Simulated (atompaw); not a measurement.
# Reading a pseudo-wave (protactinium)

Columns: radius, all-electron u(r) and pseudo u(r) of the 6s shell (level -47.06 eV) of protactinium in the configuration [Xe] 4f14 5d10 5f2 6s2 6p6 6d1 7s1.75 7p0; PBE, scalar-relativistic, PAW (atompaw) scheme, atompaw 4.2.0.5.

```csv
r (bohr),all-electron,pseudo
0.115,-0.2660,0.0425
0.231,0.3484,0.0857
0.346,0.0937,0.1290
0.462,-0.4152,0.1732
0.577,-0.5424,0.2178
0.692,-0.3273,0.2631
0.808,0.0375,0.3091
0.923,0.3952,0.3548
1.038,0.6764,0.3998
1.154,0.8633,0.4436
1.269,0.9605,0.4840
1.385,0.9882,0.5201
1.500,0.9655,0.5492
1.615,0.9099,0.5696
1.731,0.8342,0.5790
1.846,0.7498,0.5752
1.962,0.6626,0.5568
2.077,0.5788,0.5240
2.192,0.5005,0.4782
2.308,0.4285,0.4227
2.423,0.3649,0.3643
2.538,0.3090,0.3090
2.654,0.2600,0.2600
2.769,0.2182,0.2182
2.885,0.1822,0.1822
3.000,0.1519,0.1519
```

How many radial nodes do the two functions have?

The all-electron 6s function has n − l − 1 = 5 (the table is too coarse to show those close to the nucleus); the pseudo-wave has 0, since the states of the same l below it are removed with the core.

At about which radius was the pseudo-wave matched?

2.55 bohr, where the columns begin to agree (steps of 0.12 bohr).

Where does each function peak?

Outermost all-electron maximum near 1.39 bohr, pseudo maximum near 1.73 bohr (to the table’s step).

Is the pseudo-wave norm-conserving?

No, it belongs to a PAW set: the norm inside the radius is not constrained, and the difference is carried by the augmentation charge.

Time and hardware: the atompaw run behind this took 20 s of wall time on one thread (processor not recorded).
